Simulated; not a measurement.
Isolated molecules relaxed with PBE0-D4/def2-TZVP; ΔE leaves out vibrations. CCSD(T)/CBS is the MP2 limit (def2-TZVPP, def2-QZVPP) plus CCSD(T) − MP2 in def2-TZVPP, frozen cores. DFT in def2-TZVPP. B3LYP here is the variant with VWN-RPA as its local correlation; programs differ in this. Scalar relativity is left out up to krypton. Each species was taken in one conformer, which may not be the lowest.

`[CH3][Zn][CH2]Cl` + `CC(C)CS` → `[CH3][Zn][CH2]S` + `CC(C)CCl`  (formal exchange of groups at a Zn–C bond)

```json
{"level": "PBE-D4", "ΔE (kcal/mol)": "-1.5", "difference from CCSD(T)/CBS": "0.0"}
{"level": "r2SCAN-D4", "ΔE (kcal/mol)": "-1.7", "difference from CCSD(T)/CBS": "-0.2"}
{"level": "ωB97M-V", "ΔE (kcal/mol)": "-1.3", "difference from CCSD(T)/CBS": "0.2"}
{"level": "PBE", "ΔE (kcal/mol)": "-1.6", "difference from CCSD(T)/CBS": "-0.1"}
{"level": "r2SCAN", "ΔE (kcal/mol)": "-1.7", "difference from CCSD(T)/CBS": "-0.2"}
{"level": "PBE0", "ΔE (kcal/mol)": "-1.6", "difference from CCSD(T)/CBS": "-0.1"}
{"level": "B3LYP", "ΔE (kcal/mol)": "-1.4", "difference from CCSD(T)/CBS": "0.1"}
{"level": "HF/def2-TZVPP", "ΔE (kcal/mol)": "-1.2", "difference from CCSD(T)/CBS": "0.3"}
{"level": "MP2/def2-TZVPP", "ΔE (kcal/mol)": "-1.8", "difference from CCSD(T)/CBS": "-0.3"}
{"level": "CCSD/def2-TZVPP", "ΔE (kcal/mol)": "-1.4", "difference from CCSD(T)/CBS": "0.1"}
{"level": "CCSD(T)/def2-TZVPP", "ΔE (kcal/mol)": "-1.4", "difference from CCSD(T)/CBS": "0.1"}
{"level": "HF/def2-QZVPP", "ΔE (kcal/mol)": "-1.2", "difference from CCSD(T)/CBS": "0.3"}
{"level": "SCS-MP2/def2-QZVPP", "ΔE (kcal/mol)": "-1.6", "difference from CCSD(T)/CBS": "-0.1"}
{"level": "HF/CBS(def2)", "ΔE (kcal/mol)": "-1.2", "difference from CCSD(T)/CBS": "0.3"}
{"level": "MP2/CBS(def2)", "ΔE (kcal/mol)": "-1.8", "difference from CCSD(T)/CBS": "-0.3"}
{"level": "CCSD/CBS(def2)", "ΔE (kcal/mol)": "-1.4", "difference from CCSD(T)/CBS": "0.1"}
{"level": "CCSD(T)/CBS", "ΔE (kcal/mol)": "-1.5", "difference from CCSD(T)/CBS": "0"}
```

Largest T1 diagnostic among the species: 0.013.

Wall times of runs on species here (9 to 15 atoms): PBE-D4/def2-TZVPP single point (4 runs), 2.8 to 24 s each on 2 to 4 threads, plus one NVIDIA H100 GPU for one of the runs; B97M-V/def2-TZVPP single point, 10 s on 4 threads; MP2/def2-QZVPP single point (2 runs), 11 to 47 s each on 2 to 4 threads, plus one NVIDIA H100 GPU for one of the runs; PBE0-D4/def2-TZVP vibrational analysis, 5 min on 4 threads. They ran on various AMD EPYC, Arm Neoverse and Intel Xeon processors. The hosts and some GPUs were shared, and the program was a development build.
